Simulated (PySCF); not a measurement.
**Unknowns**

No solvent model, one conformer, rapidly exchanging positions averaged, non-relativistic Hamiltonian. GFN2-xTB geometry; shielding tensors at PBE0/pcSseg-1 (GIAO); PySCF 2.14.0 with density-fitted response routines.

Chemical shifts δ = σref − σ; ¹H (σ = 31.72 ppm) and ¹³C (σ = 186.93 ppm) against TMS, all at this level. Splittings of carbon signals by F and P are missing where no couplings were computed. Where no couplings were computed, multiplicities follow the n + 1 count of equivalent neighbours, and m marks all less simple cases (inequivalent or close neighbours, rings, F or P nearby). Shifts are as computed. Against solution values, carbons near 30 ppm lie about +3 ppm off and those near 130 ppm about +5 ppm. Of 1211 compounds with measured shifts, 218 miss one by over three times the rms of a fit or turn the order of signals round; such compounds aren't used in these exercises. OH and NH positions are gas-phase values without hydrogen bonding to other molecules.

Task: C8H7F3O. ¹H NMR (500 MHz, computed): δ 7.95 (d, 2H), 7.75 (m, 2H), 7.75 (m, 1H), 5.16 (m, 1H), 1.98 (br s, 1H). ¹³C{¹H} NMR (computed): δ 139.1, 135.1, 134.1, 134.0, 133.7, 79.0. Identify the compound.

Result: `O[C@@H](c1ccccc1)C(F)(F)F`. Rings plus π bonds: 4 (1 ring in the answer). 6 carbon signals for 8 carbons: some carbons are equivalent by symmetry or fast rotation. Carbon types of the structure: 2 × C, 6 × CH, leaving 1 H on heteroatoms. δC 139.1: substituted aromatic carbon. δC 135.1, 134.1, 133.7: aromatic CH; the aromatic region. δC 134.0: CF3 carbon; 3 electronegative neighbours deshield it. δC 79.0: sp3 CH bonded to O, on an aromatic ring; deshielded by the electronegative neighbour.

This is the structure that produced the data.

Task: C5H8NOP. ¹H NMR (400 MHz, computed): δ 7.83 (br s, 1H), 6.40 (m, 1H), 4.00 (s, 3H), 2.41 (s, 3H). ¹³C{¹H} NMR (computed): δ 194.7 (C), 130.2 (C), 123.5 (CH), 59.9 (CH3), 18.0 (CH3). What is it?

Result: SMILES COc1[nH]c(C)cp1. 5 carbon signals for 5 carbons: no two carbons are equivalent. Carbon types of the structure: 2 × C, 1 × CH, 2 × CH3, leaving 1 H on heteroatoms. δC 194.7: aromatic carbon bearing oxygen; the electronegative substituent deshields the carbon that carries it. δC 130.2: substituted aromatic carbon next to a ring nitrogen. δC 123.5: aromatic CH. δH 2.41: hydrogen on a methyl carbon on an aromatic ring; benzylic-type position, deshielded by the ring.

The shifts were computed for this structure.

Timing: of two timed runs behind this (PBE0/pcSseg-1 NMR shielding; inputs of 16 to 19 atoms), the shorter took 26 s of wall time and the longer 48 s, on one thread of Arm Neoverse V2 (where recorded). Some hosts were shared, so the times are rough.
